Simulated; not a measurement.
Born–Oppenheimer molecular dynamics of ClF$_{3}$H$_{4}$HfSi (10 atoms, charge 0, multiplicity 1). It starts at the highest image of a converged band. Of that band: Neighbouring images differ by up to 1.6 eV, so the band resolves the path poorly. A vibrational analysis at the climbing image gives one clearly imaginary mode, 400i cm⁻¹: a first-order saddle point.

The calculation used an electronic-structure code, RKS PBE0-D4/def2-SVP.

```json
{
 "ensemble": "NVE (velocity Verlet)",
 "time step": "0.5 fs",
 "steps asked": "200",
 "starting velocities drawn for": "300 K",
 "seed": "9267"
}
```

First frame:

```xyz
10
Properties=species:S:1:pos:R:3
Hf -0.173 -0.145 -0.164
Cl -0.095 -0.580 2.412
F 1.282 1.074 0.017
F -0.913 0.500 -1.804
F 0.209 -1.959 -0.596
Si -2.752 0.363 0.858
H -4.029 -0.338 0.504
H -2.698 -0.264 2.381
H -3.131 1.737 1.325
H -1.728 -0.388 2.383
```

How far do the bonds stretch over the last three quarters of this one trajectory? (Pairs bonded in most of those frames.)


| bond | mean (Å) | spread (Å) | shortest | longest |
| --- | --- | --- | --- | --- |
| Hf1–Cl2 | 2.952 | 0.147 | 2.71 | 3.19 |
| Hf1–F3 | 1.914 | 0.015 | 1.89 | 1.93 |
| Hf1–F4 | 1.892 | 0.003 | 1.89 | 1.90 |
| Hf1–F5 | 1.901 | 0.004 | 1.90 | 1.91 |
| Hf1–Si6 | 2.819 | 0.029 | 2.76 | 2.85 |
| Cl2–H10 | 1.346 | 0.065 | 1.25 | 1.48 |
| Si6–H7 | 1.499 | 0.011 | 1.48 | 1.52 |
| Si6–H8 | 1.545 | 0.062 | 1.43 | 1.68 |
| Si6–H9 | 1.507 | 0.035 | 1.46 | 1.56 |

Mean temperature of the second half: 309 K. The conserved energy stayed within 0.083 meV per atom of its start (net change -0.074 meV per atom), so the integration is sound. A run of 0.1 ps of so small a system gives no equilibrium averages. The orbitals stay closed-shell, which can raise the energy where a bond breaks towards radicals; this wasn't checked here.

Run time: 9.3 min on 4 threads of Arm Neoverse V2 (shared host), peak memory 0.34 GiB.
